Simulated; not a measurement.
The numbers below are computed, except where a source is named.
Removal energies from the dubnium ion Db35+, [Xe] 4f14 5d(3/2: 2, 5/2: 0), by Delta-SCF beside the eigenvalue of the level emptied. Level of theory: Dirac Kohn-Sham, relativistic LDA (MacDonald-Vosko exchange, VWN5 correlation), spin-unpolarised, spherical densities, finite nucleus; Fermi nuclear charge, rms radius of each element as measured or else 0.836 A^(1/3) + 0.57 fm (a radial shooting solver on a logarithmic mesh with Libxc functionals). Sub-shells are occupied by j as written (lower j first in brackets).

removed from,final configuration,Delta-SCF (eV),-eigenvalue (eV)
5d3/2,"[Xe] 4f14 5d(3/2: 1, 5/2: 0)",1169.5,1149.4
5p3/2,"[Kr] 4d10 4f14 5s2 5p(1/2: 2, 3/2: 3) 5d(3/2: 2, 5/2: 0)",1311.5,1291.0
5p1/2,"[Kr] 4d10 4f14 5s2 5p(1/2: 1, 3/2: 4) 5d(3/2: 2, 5/2: 0)",1476.5,1453.6
5s1/2,"[Kr] 4d10 4f14 5s1 5p6 5d(3/2: 2, 5/2: 0)",1569.1,1546.0

Timing: 5 timed runs behind this took 0.19 s of wall time each, on one thread (processor not recorded).
